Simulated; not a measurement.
Someone proposes this structure and relaxes it. C2H10Ge2 (intended: SMILES [GeH3][CH2][CH2][GeH3]), H8 moved onto C3.

```xyz
14

Ge     2.3546    -0.1316    -0.6770
C      0.4952     0.4509    -0.7087
C     -0.2740    -0.1765     0.4473
Ge    -2.1334     0.4060     0.4156
H      3.1171     0.5178    -1.8597
H      2.4118    -1.6750    -0.8063
H      3.0058     0.3009     0.6614
H     -1.0800    -0.3627     1.2023
H      0.0435     0.1458    -1.6763
H     -0.2469    -1.2838     0.3658
H      0.1777     0.1286     1.4150
H     -2.1907     1.9494     0.5450
H     -2.8959    -0.2434     1.5984
H     -2.7846    -0.0265    -0.9227
```
Charge 0, spin multiplicity 1.

Does this structure survive relaxation with PBE0/def2-TZVP, restricted, and what comes out?

After 25 energy evaluations the energy has fallen by 151.9 kcal/mol and it rearranges, SMILES C[CH]([GeH3])[GeH3]. Against the start: No longer counted as bonds: C3–Ge4 (1.95 → 2.90 Å), Ge4–H8 (1.52 → 3.07 Å). Newly counted as bonds: C2–Ge4 (2.86 → 1.96 Å). The end point (Cs): minimum.

Final geometry:
Bonds (Å): Ge1–C2 1.964, Ge1–H5 1.539, Ge1–H6 1.542, Ge1–H7 1.541, C2–C3 1.528, C2–Ge4 1.964, C2–H9 1.095, C3–H8 1.094, C3–H10 1.094, C3–H11 1.094, Ge4–H12 1.541, Ge4–H13 1.542, Ge4–H14 1.539; angles (°): C2–Ge1–H5 111.0, C2–Ge1–H6 109.6, C2–Ge1–H7 109.8, H5–Ge1–H6 109.0, H5–Ge1–H7 108.9, H6–Ge1–H7 108.5, Ge1–C2–C3 111.5, Ge1–C2–Ge4 111.5, Ge1–C2–H9 106.0, C3–C2–Ge4 111.5, C3–C2–H9 109.9, Ge4–C2–H9 106.0, C2–C3–H8 111.7, C2–C3–H10 111.7, C2–C3–H11 111.6, H8–C3–H10 107.3, H8–C3–H11 107.2, H10–C3–H11 107.2, C2–Ge4–H12 109.8, C2–Ge4–H13 109.6, C2–Ge4–H14 111.0, H12–Ge4–H13 108.5, H12–Ge4–H14 108.9, H13–Ge4–H14 109.0.

Another start of this set ends 13.3 kcal/mol lower at this level (C[CH2][GeH2][GeH3]; Cs). The multiplicity was held at 1; other spin states were not compared, and one may lie lower. Bonds are judged by distance (1.2 times the sum of covalent radii, 1.32 for bridging hydrogen, 1.5 where pieces are held stiffly; atoms across a flat four-ring of two O, N, S or halogen bridges, and doubly bridged s-block atoms, are not joined).
